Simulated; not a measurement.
The numbers below are computed, except where a source is named.
Bh3+, configuration [Rn] 5f12 6d6 (not the ground configuration).

Code: a radial shooting solver on a logarithmic mesh with Libxc functionals. Model: non-relativistic Kohn-Sham, r2SCAN, spin-polarised, spherical densities, point nucleus; open shells are filled with parallel spins first (spin-orbit coupling, left out, can overturn this in heavy ions); meta-GGA in the generalised Kohn-Sham scheme; relativity is left out, which matters for an element this heavy.

Energy parts (eV):
| part | energy |
|---|---|
| total | -999592.70 |
| kinetic | 999423.59 |
| electron-nucleus | -2366559.64 |
| Hartree | 382695.54 |
| exchange-correlation | -15152.19 |

Orbitals (lengths in bohr, moments of r in powers of bohr):
[
 {"orbital": "1s down", "occ.": "1", "eigenvalue (eV)": "-137631.9", "<1/r>": "106.4"},
 {"orbital": "1s up", "occ.": "1", "eigenvalue (eV)": "-137631.9", "<1/r>": "106.4"},
 {"orbital": "2s up", "occ.": "1", "eigenvalue (eV)": "-24690.81", "<1/r>": "25.41"},
 {"orbital": "2s down", "occ.": "1", "eigenvalue (eV)": "-24690.49", "<1/r>": "25.41"},
 {"orbital": "2p up", "occ.": "3", "eigenvalue (eV)": "-24002.25", "<1/r>": "25.45"},
 {"orbital": "2p down", "occ.": "3", "eigenvalue (eV)": "-24002.02", "<1/r>": "25.45"},
 {"orbital": "3s up", "occ.": "1", "eigenvalue (eV)": "-6589.936", "<1/r>": "10.15"},
 {"orbital": "3s down", "occ.": "1", "eigenvalue (eV)": "-6588.908", "<1/r>": "10.15"},
 {"orbital": "3p up", "occ.": "3", "eigenvalue (eV)": "-6242.592", "<1/r>": "10.12"},
 {"orbital": "3p down", "occ.": "3", "eigenvalue (eV)": "-6241.662", "<1/r>": "10.12"},
 {"orbital": "3d up", "occ.": "5", "eigenvalue (eV)": "-5593.993", "<1/r>": "10.08"},
 {"orbital": "3d down", "occ.": "5", "eigenvalue (eV)": "-5593.232", "<1/r>": "10.08"},
 {"orbital": "4s up", "occ.": "1", "eigenvalue (eV)": "-1842.896", "<1/r>": "4.749"},
 {"orbital": "4s down", "occ.": "1", "eigenvalue (eV)": "-1842.691", "<1/r>": "4.749"},
 {"orbital": "4p up", "occ.": "3", "eigenvalue (eV)": "-1673.396", "<1/r>": "4.676"},
 {"orbital": "4p down", "occ.": "3", "eigenvalue (eV)": "-1673.117", "<1/r>": "4.676"},
 {"orbital": "4d up", "occ.": "5", "eigenvalue (eV)": "-1355.663", "<1/r>": "4.542"},
 {"orbital": "4d down", "occ.": "5", "eigenvalue (eV)": "-1355.196", "<1/r>": "4.541"},
 {"orbital": "4f up", "occ.": "7", "eigenvalue (eV)": "-910.5917", "<1/r>": "4.351"},
 {"orbital": "4f down", "occ.": "7", "eigenvalue (eV)": "-909.7876", "<1/r>": "4.351"},
 {"orbital": "5s up", "occ.": "1", "eigenvalue (eV)": "-463.5481", "<1/r>": "2.306"},
 {"orbital": "5s down", "occ.": "1", "eigenvalue (eV)": "-460.9692", "<1/r>": "2.306"},
 {"orbital": "5p up", "occ.": "3", "eigenvalue (eV)": "-390.7052", "<1/r>": "2.223"},
 {"orbital": "5p down", "occ.": "3", "eigenvalue (eV)": "-388.1064", "<1/r>": "2.223"},
 {"orbital": "5d up", "occ.": "5", "eigenvalue (eV)": "-259.2954", "<1/r>": "2.044"},
 {"orbital": "5d down", "occ.": "5", "eigenvalue (eV)": "-256.6510", "<1/r>": "2.044"},
 {"orbital": "6s up", "occ.": "1", "eigenvalue (eV)": "-96.1490", "<1/r>": "1.023"},
 {"orbital": "5f up", "occ.": "7", "eigenvalue (eV)": "-94.8919", "<1/r>": "1.689"},
 {"orbital": "6s down", "occ.": "1", "eigenvalue (eV)": "-92.8591", "<1/r>": "1.028"},
 {"orbital": "5f down", "occ.": "5", "eigenvalue (eV)": "-92.1542", "<1/r>": "1.691"},
 {"orbital": "6p up", "occ.": "3", "eigenvalue (eV)": "-72.9978", "<1/r>": "0.9339"},
 {"orbital": "6p down", "occ.": "3", "eigenvalue (eV)": "-69.5585", "<1/r>": "0.9387"},
 {"orbital": "6d up", "occ.": "5", "eigenvalue (eV)": "-37.0070", "<1/r>": "0.7311"},
 {"orbital": "6d down", "occ.": "1", "eigenvalue (eV)": "-33.4316", "<1/r>": "0.7275"}
]

The highest occupied level is 6d down at -33.432 eV. Virial ratio -V/T = 2.00017. Spin moment in Bohr magnetons: 6. The spin density at the nucleus is -3.902 e/bohr^3 (1s 0.003, 2s -0.628, 3s -1.453, 4s 0.301, 5s 0.021, 6s -2.145). Summed over all electrons, <r^2> = 56.31 bohr^2, which gives a Langevin (diamagnetic) susceptibility term of -44.6 x 10^-6 cm^3/mol.

Run time: the run behind this took 0.24 s of wall time on one thread (processor not recorded).
